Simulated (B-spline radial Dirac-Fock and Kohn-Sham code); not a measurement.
# Binding energies of Md⁴⁷⁺

System: mendelevium as Md⁴⁷⁺ in the configuration 1s2 2s2 2p6 3s2 3p6 3d10 4s2 4p6 4d10 4f8; nuclear rms radius 5.8921 fm (A = 258).

Model: ΔSCF Dirac-Fock with Breit, self-energy and vacuum polarisation, finite nucleus, configuration average. Program: a radial B-spline solver. The model has no electron correlation. Energies are counted from the vacuum level.

All terms are in eV, carry their sign (relaxation lowers the binding energy) and add up to the binding energy; ⟨r⟩ is the mean radius of the orbital in the initial state.

```
  subshell  −ε (Koopmans)  relaxation    Breit      QED  binding energy  ⟨r⟩ (bohr)
    K (1s)       148727.3      -87.17  -668.68  -359.10        147612.4       0.012
   L1 (2s)        30661.6      -42.14   -88.54   -63.45         30467.4       0.049
L2 (2p1/2)        29715.3      -48.57  -146.37    -8.31         29512.0       0.039
L3 (2p3/2)        23547.0      -40.55   -72.26    -9.06         23425.1       0.050
   M1 (3s)         9521.7      -16.24   -19.26   -15.01          9471.2       0.127
M2 (3p1/2)         9090.4      -17.84   -31.55    -2.48          9038.6       0.118
M3 (3p3/2)         7608.3      -14.34   -15.01    -2.64          7576.3       0.138
M4 (3d3/2)         6949.7      -17.60   -13.90     0.86          6919.1       0.119
M5 (3d5/2)         6668.5      -16.46    -9.55     0.19          6642.7       0.125
   N1 (4s)         3916.1       -3.27    -5.72    -4.47          3902.7       0.267
N2 (4p1/2)         3714.8       -3.51    -9.08    -0.71          3701.5       0.263
N3 (4p3/2)         3272.4       -2.54    -4.12    -0.79          3264.9       0.295
N4 (4d3/2)         2958.5       -2.93    -3.58     0.22          2952.2       0.286
N5 (4d5/2)         2876.7       -2.62    -2.36     0.03          2871.8       0.295
 N6,7 (4f)         2481.2       -3.30    -0.86     0.19          2477.2       0.274
```

For the deepest level, K (1s), the Breit terms make up -0.453 % of the binding energy, QED -0.243 % and orbital relaxation -0.059 %.

Spin-orbit splittings: 2p 6086.9 eV, 3p 1462.2 eV, 3d 276.4 eV, 4p 436.6 eV, 4d 80.38 eV.

Going to the tabulated ground configuration of the next ion removes an electron from N6,7 (4f), computed at 2477.2 eV. NIST lists 2390 ± 120 eV as the ionisation energy of this species (theoretical), -87.25 eV from the computed value, within the stated uncertainty.
